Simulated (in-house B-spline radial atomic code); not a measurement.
# The meitnerium ion Mt¹⁰⁺: [He] 2s2 (2p1/2)1 (2p3/2)4 3s2 3p6 3d10 4s2 4p6 4d10 4f14 5s2 5p6 5d10 5f14 6s2 (6p1/2)2 (6p3/2)3 6d1 (with a hole in an inner shell)

Level of theory: Dirac-Hartree-Fock, average of the jj configuration, Fermi nucleus of rms radius 6.01962 fm; calculated with a B-spline radial code for spherical atoms.

Screening seen three ways: the hydrogenic charge with the same mean radius, Z_r = [3n² - l(l+1)]/(2<r>), the one with the same energy, Z_e = n√(-2ε), and Slater's rules. Values are occupation-weighted means over j. An effective charge above Z reflects the relativistic contraction of the inner shells.

```csv
shell,electrons,ε (eV),<r> (bohr),Z_r,Z_e,Slater
1s,2,-179820,0.01033,145.18,114.96,108.70
2s,2,-36654,0.04227,141.94,103.81,105.20
2p,5,-28189,0.04328,115.53,91.04,105.20
3s,2,-10013,0.1113,121.35,81.38,98.60
3p,6,-8006.9,0.1181,105.86,72.78,98.60
3d,10,-6257.3,0.1109,94.69,64.34,88.85
4s,2,-2988,0.2386,100.59,59.28,82.25
4p,6,-2316.5,0.2612,88.05,52.19,82.25
4d,10,-1663.1,0.2728,76.98,44.22,70.85
4f,14,-1108.7,0.2597,69.30,36.11,59.45
5s,2,-887.19,0.4769,78.64,40.38,52.35
5p,6,-659.45,0.5391,67.70,34.81,52.35
5d,10,-424.05,0.6152,56.08,27.91,38.85
6s,2,-277.48,0.9683,55.77,27.10,20.70
5f,14,-219.18,0.734,42.91,20.07,27.45
6p,5,-211.41,1.126,47.05,23.65,20.70
6d,1,-142.21,1.423,35.84,19.40,11.00
```

The least bound orbital is 6d5/2 at -140.2 eV, and it is also the most diffuse (<r> = 1.445 bohr). The part-filled 2p shell lies below the filled 5f shell in orbital energy.

For the 1s electron the small component carries 19.2 % of the norm, the zero-frequency Breit interaction raises the level by 886.5 eV, self-energy by 734.7 eV, and vacuum polarisation lowers it by 244.3 eV.

Cost: the run behind this needed 2.5 s on one thread (processor not recorded).
